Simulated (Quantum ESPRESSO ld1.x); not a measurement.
Ionisation ladder of francium, from Fr44+ to Fr65+. Each ion is in the ground configuration listed by NIST, and IE = E(next ion) - E(this ion). Calculated with ld1.x of Quantum ESPRESSO 7.5: non-relativistic Kohn-Sham, LDA (Slater exchange, VWN5 correlation), spin-unpolarised, spherical densities, point nucleus; relativity is left out, which matters for an element this heavy.

species      configuration  E (hartree)  IE, Delta-SCF (eV)  -e(HOMO) (eV)  HOMO  <r> HOMO (bohr)  IE, NIST (eV)       kind  error (eV)
Fr44+             [Kr] 4d7  -21211.4818              2329.5         2296.2    4d            0.343           2317     theory       +12.5
Fr45+             [Kr] 4d6  -21125.8754              2396.5         2362.9    4d            0.341           2384     theory       +12.5
Fr46+             [Kr] 4d5  -21037.8066              2464.0         2430.2    4d            0.339           2450     theory       +14.0
Fr47+             [Kr] 4d4  -20947.2553              2532.1         2498.0    4d            0.337           2564     theory       -31.9
Fr48+             [Kr] 4d3  -20854.2015              2600.8         2566.4    4d            0.335           2631     theory       -30.2
Fr49+             [Kr] 4d2  -20758.6254              2669.9         2635.2    4d            0.333           2706     theory       -36.1
Fr50+             [Kr] 4d1  -20660.5080              2739.6         2704.7    4d            0.331           2774     theory       -34.4
Fr51+                 [Kr]  -20559.8305              3000.5         2966.9    4p            0.343           3049     theory       -48.5
Fr52+    [Ar] 3d10 4s2 4p5  -20449.5628              3068.0         3034.2    4p            0.342           3115     theory       -47.0
Fr53+    [Ar] 3d10 4s2 4p4  -20336.8149              3135.8         3101.9    4p            0.340           3190     theory       -54.2
Fr54+    [Ar] 3d10 4s2 4p3  -20221.5778              3203.7         3169.7    4p            0.339           3257     theory       -53.3
Fr55+    [Ar] 3d10 4s2 4p2  -20103.8447              3271.7         3237.7    4p            0.337           3556     theory      -284.3
Fr56+    [Ar] 3d10 4s2 4p1  -19983.6122              3339.6         3305.7    4p            0.336           3635     theory      -295.4
Fr57+        [Ar] 3d10 4s2  -19860.8827              3512.0         3479.1    4s            0.340           3828     theory      -316.0
Fr58+        [Ar] 3d10 4s1  -19731.8188              3576.4         3544.7    4s            0.339           3907  semi-emp.      -330.6
Fr59+            [Ar] 3d10  -19600.3902              6391.3         6312.7    3d            0.146           6365     theory       +26.3
Fr60+             [Ar] 3d9  -19365.5136              6549.6         6470.2    3d            0.145           6516     theory       +33.6
Fr61+             [Ar] 3d8  -19124.8219              6709.2         6629.1    3d            0.144           6678     theory       +31.2
Fr62+             [Ar] 3d7  -18878.2638              6870.2         6789.5    3d            0.143           6849     theory       +21.2
Fr63+             [Ar] 3d6  -18625.7889              7032.5         6951.1    3d            0.142           7013     theory       +19.5
Fr64+             [Ar] 3d5  -18367.3477              7196.2         7114.2    3d            0.141           7172     theory       +24.2
Fr65+             [Ar] 3d4  -18102.8915              7361.2         7278.5    3d            0.141           7500     theory      -138.8

Reference values: NIST Atomic Spectra Database (exp. = measured, semi-emp. = semi-empirical, theory = theoretical value adopted there). The ionisation energy per charge of the ion left behind rises most, in proportion, at Fr59+ ([Ar] 3d10), from 60.616 to 106.52 eV. Relativity is left out here, which matters for elements this heavy. Spin polarisation and multiplet splitting are left out, so open shells lie too high by an amount that depends on their filling.

Beside tabulated values, note that spin-unpolarised runs miss the spin-polarisation part of the exchange energy of open shells.

Time and hardware: 23 timed runs behind this took 0.66 to 1.5 s of wall time each (median 1.1 s), on one thread (processor not recorded).
